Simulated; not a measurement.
Problem. The mendelevium ion Md9+ is in [Hg] 5f11 6p1. Method: non-relativistic Kohn-Sham, PBE, spin-polarised, spherical densities, point nucleus; computed with a radial shooting solver on a logarithmic mesh with Libxc functionals. Open shells are filled with parallel spins first. One electron is removed from 5d, 6p, 5f, 6s in turn, with full relaxation. Which removal costs least, and what does each cost?

Solution. 6p 145.21 eV; 5f 153.47 eV; 6s 163.50 eV; 5d 289.57 eV. The 6p electron leaves first.

Time and hardware: 5 timed runs behind this took 0.48 to 0.55 s of wall time each (median 0.53 s), on one thread (processor not recorded).
